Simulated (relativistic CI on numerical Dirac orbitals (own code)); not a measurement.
**Electric-dipole transitions in Ts⁵⁸⁺**

Computed by Dirac-Coulomb-Breit CI, separate exchange-only KLI orbitals for each configuration, a model potential for QED, unscaled Slater integrals (own radial code, finite nucleus).

Configuration list (outside the closed core [Ar] 3d10): 4s2.4p6.4d10.4f13, 4s2.4p6.4d9.4f14, 4s2.4p6.4d10.4f12.5s, 4s2.4p6.4d10.4f11.5s2, 4s2.4p5.4d10.4f14, 4s2.4p6.4d10.4f12.5p, 4s2.4p6.4d10.4f11.5s.5p, 4s2.4p6.4d9.4f13.5s, 4s2.4p6.4d9.4f12.5s2, 4s2.4p6.4d10.4f12.5d, 4s2.4p6.4d8.4f14.5s, 4s2.4p6.4d10.4f11.5s.5d, 4s2.4p6.4d10.4f11.5p2, 4s.4p6.4d10.4f14, 4s2.4p6.4d9.4f12.5s.5p, 4s2.4p6.4d9.4f13.5p, 4s2.4p6.4d10.4f12.5f, 4s2.4p6.4d8.4f14.5p, 4s2.4p6.4d10.4f11.5p.5d, 4s2.4p6.4d8.4f13.5s2, 4s2.4p6.4d10.4f12.6s, 4s2.4p6.4d10.4f12.5g, 4s2.4p6.4d9.4f12.5p2, 4s2.4p5.4d10.4f12.5s2, 4s2.4p6.4d8.4f14.5d, 4s2.4p6.4d9.4f13.5d, 4s2.4p6.4d10.4f11.5d2, 4s2.4p5.4d9.4f14.5s, 4s2.4p6.4d10.4f12.6p, 4s2.4p5.4d10.4f13.5s, 4s2.4p6.4d10.4f12.6d, 4s2.4p6.4d9.4f13.6s, 4s2.4p6.4d10.4f12.7s, 4p6.4d10.4f14.5s. Levels of other configurations are missing.

```
λ vac (Å)                               Lower                                Upper   A (s⁻¹)        gf  Branching (%)
   18.047   4s2.4p6.4d10.4f12.5s 2I_13/2 [18]   4s2.4p6.4d9.4f13.5s 2H°_11/2 [358]  1.08e+13  6.31e+00           85.2
   20.798  4s2.4p6.4d10.4f12.5p 4G°_11/2 [27]    4s2.4p6.4d10.4f12.5d 4F_9/2 [314]  1.75e+13  1.13e+01           98.3
   21.196    4s2.4p6.4d10.4f12.5s 2H_11/2 [4]    4s2.4p6.4d9.4f13.5s 2G°_9/2 [124]  1.10e+13  7.42e+00           95.2
   21.249    4s2.4p6.4d10.4f12.5s 4H_13/2 [3]   4s2.4p6.4d9.4f13.5s 4G°_11/2 [117]  9.09e+12  7.38e+00           87.4
   21.281     4s2.4p6.4d10.4f12.5s 4F_9/2 [5]    4s2.4p6.4d9.4f13.5s 4D°_7/2 [120]  5.21e+12  2.83e+00           59.9
   21.281     4s2.4p6.4d10.4f12.5s 2F_7/2 [6]    4s2.4p6.4d9.4f13.5s 2D°_5/2 [123]  7.76e+12  3.16e+00           85.1
   21.419  4s2.4p6.4d10.4f12.5p 2I°_13/2 [29]   4s2.4p6.4d10.4f12.5d 2K_15/2 [277]  9.71e+12  1.07e+01           99.1
   21.658       4s2.4p6.4d10.4f13 2F°_7/2 [1]         4s2.4p6.4d9.4f14 2D_5/2 [24]  4.74e+12  2.00e+00           96.4
   22.134     4s2.4p6.4d10.4f12.5s 4F_9/2 [5]     4s2.4p6.4d9.4f13.5s 4F°_9/2 [91]  4.24e+12  3.11e+00           87.0
   23.834    4s2.4p6.4d10.4f12.5s 4H_13/2 [3]   4s2.4p6.4d10.4f12.5p 4H°_13/2 [65]  3.59e+12  4.27e+00           59.1
   23.840     4s2.4p6.4d10.4f12.5s 4F_9/2 [5]   4s2.4p6.4d10.4f12.5p 4G°_11/2 [66]  4.40e+12  4.50e+00           67.6
   23.861     4s2.4p6.4d10.4f12.5s 2D_5/2 [7]    4s2.4p6.4d10.4f12.5p 2F°_7/2 [70]  5.86e+12  4.00e+00           88.7
   23.949    4s2.4p6.4d10.4f12.5s 2H_11/2 [4]   4s2.4p6.4d10.4f12.5p 4H°_13/2 [65]  2.48e+12  2.98e+00           40.8
   23.979    4s2.4p6.4d10.4f12.5s 2G_9/2 [13]  4s2.4p6.4d10.4f12.5p 2I°_11/2 [100]  5.15e+12  5.32e+00           78.3
   24.009   4s2.4p6.4d10.4f12.5s 4H_11/2 [10]   4s2.4p6.4d10.4f12.5p 4I°_13/2 [95]  6.60e+12  7.99e+00           98.1
   24.019    4s2.4p6.4d10.4f12.5s 4H_13/2 [3]   4s2.4p6.4d10.4f12.5p 4I°_15/2 [60]  6.70e+12  9.27e+00          100.0
   24.020    4s2.4p6.4d10.4f12.5s 2H_9/2 [23]  4s2.4p6.4d10.4f12.5p 2I°_11/2 [157]  6.51e+12  6.76e+00           98.5
   24.089   4s2.4p6.4d10.4f12.5s 2I_13/2 [18]  4s2.4p6.4d10.4f12.5p 2K°_15/2 [110]  6.65e+12  9.26e+00          100.0
   24.105    4s2.4p6.4d10.4f12.5s 2H_11/2 [4]   4s2.4p6.4d10.4f12.5p 2H°_11/2 [61]  2.61e+12  2.73e+00           48.0
   24.162    4s2.4p6.4d10.4f12.5s 2H_11/2 [4]    4s2.4p6.4d10.4f12.5p 2G°_9/2 [59]  4.10e+12  3.59e+00           95.0
```

Terms are leading LS components. Brackets give the number of a level in order of energy, since labels repeat. The list gives strong lines, with weight on those to low levels, without lines whose two gauges differ by over a factor of 2.5, among the lowest 400 of 9997 levels, so that lines to higher ones, which can be the strongest, are missing. Levels whose partners in the same complex of configurations lie outside the list can be far off, and so can their lines. Rates are taken at the computed energies, electric ones in the length gauge.

At this charge energies of transitions that change n are usually good to better than 1 %, and those within a shell (Δn = 0) to a few per cent.

Task: From the table, what is the radiative lifetime of 4s2.4p6.4d10.4f12.5p 4H°_13/2?

Result: The listed rates from this level add up to about 6.06e+12 s⁻¹, 100 % of its decay; with all channels τ = 1.65e-13 s.

LS names give the leading component of a level, which can be under half, so a name can repeat, a term be missing and a line seem to break the LS rules.

Cost: the calculation behind this took 16 s of wall time on one thread (processor not recorded).
